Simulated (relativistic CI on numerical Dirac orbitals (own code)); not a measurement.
# Radial parameters of Rn LII

These numbers are calculated, not measured: Dirac-Coulomb-Breit CI, orbitals from a KLI potential per configuration, model QED (radiative potential, 1s self-energy scaled to tabulated hydrogen-like ionisation energies), unscaled Slater integrals (own radial code, finite nucleus).

Slater integrals F^k, G^k are unscaled and averaged over j, outside the closed core [Ar] 3d10; ζ comes from projecting the Hamiltonian with its Breit term on Σ l·s of the shell.

- 4s2 4p5: ζ(4p) = 1.1319e+06 cm⁻¹; <r>(4p) = 0.3319, <r^2>(4p) = 0.125 (bohr units).
- 4s2 4p4 4d: F^2(4p,4p) = 304310, ζ(4p) = 1.1331e+06, F^2(4p,4d) = 300900, G^1(4p,4d) = 369350, G^3(4p,4d) = 237600, ζ(4d) = 140930 cm⁻¹; <r>(4p) = 0.332, <r^2>(4p) = 0.1251, <r>(4d) = 0.3296, <r^2>(4d) = 0.1243 (bohr units).
- 4s2 4p4 4f: F^2(4p,4p) = 304160, ζ(4p) = 1.1303e+06, F^2(4p,4f) = 307300, G^2(4p,4f) = 229900, G^4(4p,4f) = 172380, ζ(4f) = 28194 cm⁻¹; <r>(4p) = 0.3321, <r^2>(4p) = 0.1252, <r>(4f) = 0.302, <r^2>(4f) = 0.1026 (bohr units).

Averages of the first 10 configurations, taken without configuration mixing, which lowers the lowest level and can move excited configurations by several eV; other configurations of the list can lie among them:

| Configuration | Parity | States | Average energy above the lowest level (eV) |
| --- | --- | --- | --- |
| 4s2 4p5 | odd | 6 | 71.8 |
| 4s 4p6 | even | 2 | 362.3 |
| 4s2 4p4 4d | even | 150 | 371.4 |
| 4s2 4p4 4f | odd | 210 | 630.6 |
| 4s 4p5 4d | odd | 120 | 656.0 |
| 4s 4p5 4f | even | 168 | 915.5 |
| 4p6 4d | even | 10 | 954.3 |
| 4s2 4p3 4d 4f | even | 2800 | 931.2 |
| 4s 4p4 4d2 | even | 1350 | 953.7 |
| 4p6 4f | odd | 14 | 1214.1 |

Time and hardware: the calculation behind this took 1.4 s on one thread of Arm Neoverse V2. The host was shared with other jobs.
